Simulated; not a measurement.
W(NCH)(CO)5 (C6HNO5W) was relaxed with r2SCAN-D4 (def2-SVP) in these states: neutral singlet, neutral triplet. The geometries follow in no particular order.

In the def2 sets W takes a core potential; there is no spin–orbit coupling.

A:

```csv
atom,x (Å),y (Å),z (Å)
W1,0.319,0.260,-0.104
N2,-1.414,-1.144,0.488
C3,-2.283,-1.846,0.787
H4,-3.095,-2.502,1.068
C5,1.830,1.476,-0.652
O6,2.694,2.172,-0.966
C7,0.314,0.638,1.979
O8,0.617,1.093,3.006
C9,-0.140,-0.497,-2.032
O10,-0.077,-0.654,-3.183
C11,-1.033,1.791,-0.382
O12,-1.785,2.651,-0.540
C13,1.651,-1.288,0.185
O14,2.400,-2.150,0.345
```

B:

```xyz
14

W    -0.306   -0.080   -0.045
N     1.761    0.459    0.256
C     2.875    0.748    0.418
H     3.909    1.016    0.568
C    -2.240   -0.583   -0.325
O    -3.348   -0.871   -0.485
C    -0.074    0.121   -2.090
O     0.032    0.227   -3.232
C    -0.561   -0.286    1.997
O    -0.726   -0.408    3.131
C    -0.855    1.910    0.088
O    -1.183    3.012    0.159
C     0.221   -2.075   -0.181
O     0.493   -3.191   -0.260
```

Question: Judge from the bond lengths which geometry belongs to which state (an estimate).

Answer: A is the neutral triplet (W1–N2 2.307 Å, W1–C9 2.122 Å, W1–C7 2.117 Å); B is the neutral singlet (W1–N2 2.157 Å, W1–C9 2.068 Å, W1–C7 2.068 Å).

Run times: of two timed runs behind this (r2SCAN-D4/def2-SVP relaxation; inputs of 14 atoms), the shorter needed 11 s of wall time and the longer 43 s, on 6 threads of Intel Xeon 6975P-C. Launch command: `dft run in.yaml --threads 6 --pin off --events-out ev --progress --plain --max-ram 7833MiB`. The hosts were shared, so the times are rough. The program was a development build.
